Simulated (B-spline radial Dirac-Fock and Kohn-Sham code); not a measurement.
## What relativity does to the binding energies of Bh³⁶⁺

System: the Bh³⁶⁺ ion in the configuration [Xe] 4f14 5d3 (predicted ground configuration).

Both columns are ΔSCF binding energies of the configuration average from a radial B-spline solver: non-relativistic Hartree-Fock with a point nucleus, and Dirac-Fock with a finite nucleus and the Coulomb interaction alone, averaged over the two j levels with weights 2j+1.

| shell | Hartree-Fock (eV) | Dirac-Fock (eV) | shift (eV) | shift (%) |
| --- | --- | --- | --- | --- |
| 1s | 139366.2 | 171315.6 | +31949.34 | +22.92 |
| 2s | 26063.0 | 35178.2 | +9115.23 | +34.97 |
| 2p | 25347.2 | 28548.7 | +3201.45 | +12.63 |
| 3s | 7825.0 | 10240.7 | +2415.68 | +30.87 |
| 3p | 7466.0 | 8409.4 | +943.33 | +12.63 |
| 3d | 6802.9 | 6780.8 | -22.13 | -0.33 |
| 4s | 2978.6 | 3697.2 | +718.57 | +24.12 |
| 4p | 2802.3 | 3080.9 | +278.56 | +9.94 |
| 4d | 2473.9 | 2471.2 | -2.71 | -0.11 |
| 4f | 2017.7 | 1951.1 | -66.62 | -3.30 |
| 5s | 1450.9 | 1690.3 | +239.41 | +16.50 |
| 5p | 1363.7 | 1456.4 | +92.69 | +6.80 |
| 5d | 1219.1 | 1220.3 | +1.19 | +0.10 |

Relativity binds 1s, 2s, 2p, 3s, 3p, 4s, 4p, 5s, 5p, 5d more strongly, among those listed most of all 2s in relative terms, and 3d, 4d, 4f more weakly, because the contracted s and p shells screen the nucleus better.

Values without a named source are computed, but for edge energies of neutral atoms, which are taken from tables.
